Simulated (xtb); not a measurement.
H$_{2}$Al$_{2}$Br$_{4}$O$_{2}$, singlet, geometry from GFN2-xTB (such geometries of metal compounds can be far from the true shape); GFN0-xTB (xtb).

Here is a job for xtb.
```
$ xtb mol.xyz --gfn 0 --acc 0.1 --json

# file mol.xyz
10

Al     1.38701009     0.11233552    -0.00946622
Al    -1.38701009    -0.11233552     0.00946622
O     -0.09847626     1.21491156    -0.01160430
H     -0.17618393     2.17359896    -0.02076126
Br     2.46872936     0.21877286     1.95431315
Br     2.44502965     0.17919805    -1.98784913
O      0.09847626    -1.21491156     0.01160430
H      0.17618393    -2.17359896     0.02076126
Br    -2.44502965    -0.17919805     1.98784913
Br    -2.46872936    -0.21877286    -1.95431315
```

It wrote (shortened):

```
   ID    Z sym.   atoms
    1   13 Al     1, 2
    2    8 O      3, 7
    3    1 H      4, 8
    4   35 Br     5, 6, 9, 10

           -------------------------------------------------
          |                Calculation Setup                |
           -------------------------------------------------

           -------------------------------------------------
          |                 G F N 0 - x T B                 |
           -------------------------------------------------

          ...................................................
          :                      SETUP                      :
          :.................................................:
          :  # basis functions                  72          :
          :  # atomic orbitals                  66          :
          :  # shells                           26          :
          :  # electrons                        48          :
          :  electronic temp.          300.0000000     K    :
          :  accuracy                    0.1000000          :
          :  -> integral cutoff          0.3500000E+02      :
          :  -> integral neglect         0.1000000E-08      :
          ...................................................

         :::::::::::::::::::::::::::::::::::::::::::::::::::::
         ::                     SUMMARY                     ::
         :::::::::::::::::::::::::::::::::::::::::::::::::::::
         :: total energy             -24.975591821510 Eh    ::
         :: gradient norm              0.024189945819 Eh/a0 ::
         :: HOMO-LUMO gap              5.611505454932 eV    ::
         ::.................................................::
         :: H0 energy                -24.909370333824 Eh    ::
         :: repulsion energy           0.088179939268 Eh    ::
         :: electrostat energy        -0.149264856568 Eh    ::
         :: -> Gsolv                   0.000000000000 Eh    ::
         ::    -> Gsasa                0.000000000000 Eh    ::
         ::    -> Gshift               0.000000000000 Eh    ::
         :: dispersion energy         -0.005136570386 Eh    ::
         :: short-range corr.          0.000000000000 Eh    ::
         :: add. restraining           0.000000000000 Eh    ::
         :: total charge              -0.000000000000 e     ::
         :::::::::::::::::::::::::::::::::::::::::::::::::::::

           -------------------------------------------------
          |                Property Printout                |
[...]
                  HL-Gap            0.2062190 Eh            5.6115 eV
             Fermi-level            0.0000000 Eh            0.0000 eV

     #   Z          covCN         q      C6AA      α(0)
     1  13 Al       3.815     0.402   136.333    22.737
     2  13 Al       3.815     0.402   136.333    22.737
     3   8 O        2.258    -0.335    19.409     5.963
     4   1 H        0.805     0.288     0.758     1.368
     5  35 Br       0.794    -0.177   185.217    21.956
     6  35 Br       0.794    -0.177   185.217    21.956
     7   8 O        2.258    -0.335    19.409     5.963
     8   1 H        0.805     0.288     0.758     1.368
     9  35 Br       0.794    -0.177   185.217    21.956
    10  35 Br       0.794    -0.177   185.217    21.956

 Mol. C6AA /au·bohr⁶  :       7701.617993
 Mol. C8AA /au·bohr⁸  :     493906.083450
 Mol. α(0) /au        :        147.959521

Wiberg/Mayer (AO) data.
largest (>0.10) Wiberg bond orders for each atom

 ---------------------------------------------------------------------------
     #   Z sym  total        # sym  WBO       # sym  WBO       # sym  WBO
 ---------------------------------------------------------------------------
     1  13 Al   2.970 --     5 Br   0.970     6 Br   0.970     3 O    0.540
                             7 O    0.540
     2  13 Al   2.970 --    10 Br   0.970     9 Br   0.970     7 O    0.540
                             3 O    0.540
     3   8 O    2.203 --     4 H    0.975     1 Al   0.540     2 Al   0.540
     4   1 H    0.973 --     3 O    0.975
     5  35 Br   1.026 --     1 Al   0.970
     6  35 Br   1.026 --     1 Al   0.970
     7   8 O    2.203 --     8 H    0.975     2 Al   0.540     1 Al   0.540
     8   1 H    0.973 --     7 O    0.975
     9  35 Br   1.026 --     2 Al   0.970
    10  35 Br   1.026 --     2 Al   0.970
 ---------------------------------------------------------------------------

Topologies differ in total number of bonds
Writing topology from bond orders to xtbtopo.mol

 dipole moment from electron density (au)
     X       Y       Z
   0.0000  -0.0000   0.0000  total (Debye):    0.000

           -------------------------------------------------
          | TOTAL ENERGY              -24.975591821510 Eh   |
          | GRADIENT NORM               0.024189945819 Eh/α |
          | HOMO-LUMO GAP               5.611505454932 eV   |
           -------------------------------------------------

normal termination of xtb
```
